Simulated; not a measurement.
Exchange energies: the exact (Fock) value of the Kohn-Sham orbitals and density-functional approximations, in hartree. Species: Rb [Kr] 5s1; Be2+ [He]; Pa88+ [He] 2s1. All-electron calculation, non-relativistic Kohn-Sham, LDA (Slater exchange, Perdew-Wang correlation), spin-polarised, spherical densities, point nucleus. Program: a radial shooting solver on a logarithmic mesh with Libxc functionals. Every spin shell is full or empty, so the densities are truly spherical. Functionals are evaluated on that one density, not self-consistently.

functional	Rb	Be2+	Pa88+
exact	-97.7368	-2.24605	-65.3003
LDA	-92.404	-1.9314	-56.709
PBE	-97.344	-2.2101	-64.386
PBEsol	-95.304	-2.1121	-61.634
PW91	-97.769	-2.2169	-64.589
SOGGA	-95.289	-2.1072	-61.519
r2SCAN	-97.716	-2.2517	-65.087
MS2	-97.309	-2.2536	-65.503
MVS	-97.780	-2.2522	-64.996

Timing: 3 timed runs behind this took 0.06 to 0.21 s of wall time each, on one thread (processor not recorded).
